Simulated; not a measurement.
Basis sets compared for ZrCp2MeH (C₁₁H₁₄Zr). Charge 0, multiplicity 1. Geometry r2SCAN-D4/def2-SVP. The program on 4 threads of Arm Neoverse V2 on a shared host; times are rough, and most runs start from earlier orbitals.

Cartesian coordinates in Å:
```
Zr -0.2589 -0.1119 0.1782
C -1.8288 -0.1916 -1.8056
C -1.2336 -1.4799 -1.7152
C 0.1559 -1.3320 -1.9674
C 0.4150 0.0465 -2.2287
C -0.8164 0.7475 -2.1359
H -2.8819 0.0391 -1.6350
H -1.7506 -2.4121 -1.4918
H 0.8939 -2.1357 -1.9755
H 1.3824 0.4806 -2.4861
H -0.9565 1.8205 -2.2707
C 0.8420 0.1627 2.4420
C 1.4354 1.1327 1.5938
C 2.1445 0.4449 0.5736
C 2.0077 -0.9555 0.8126
C 1.2097 -1.1288 1.9729
H 0.2009 0.3701 3.3009
H 1.3418 2.2143 1.6911
H 2.7254 0.9068 -0.2260
H 2.4526 -1.7528 0.2155
H 0.9241 -2.0791 2.4221
C -1.5656 1.5875 0.8166
H -1.2719 2.2747 1.6242
H -2.2186 0.8044 1.2944
H -2.2043 2.1256 0.1007
H -1.1443 -1.5784 0.8992
```

In the def2 sets Zr takes a core potential; there is no spin–orbit coupling.

Binding counts from free atoms (Zr triplet, C triplet, H doublet) in the same basis, without a counterpoise term.

| level | functions | energy (Eh) | HOMO (eV) | LUMO (eV) | binding per atom (eV) | wall time |
| --- | --- | --- | --- | --- | --- | --- |
| PBE-D4/def2-SVP | 255 | -473.8542 | -5.56 | -1.89 | – | 6.5 s |
| PBE0-D4/def2-SVP | 255 | -473.8884 | -6.76 | -1.00 | 4.86 | 11 s |

Q: Estimate the rows for PBE-D4/def2-TZVP (with forces), PBE0-D4/def2-TZVP.

A: 
| level | functions | energy (Eh) | HOMO (eV) | LUMO (eV) | binding per atom (eV) | wall time |
| --- | --- | --- | --- | --- | --- | --- |
| PBE-D4/def2-TZVP (with forces) | 465 | -474.3189 | -5.63 | -1.96 | – | 16 s |
| PBE0-D4/def2-TZVP | 465 | -474.3478 | -6.78 | -1.04 | 4.81 | 28 s |
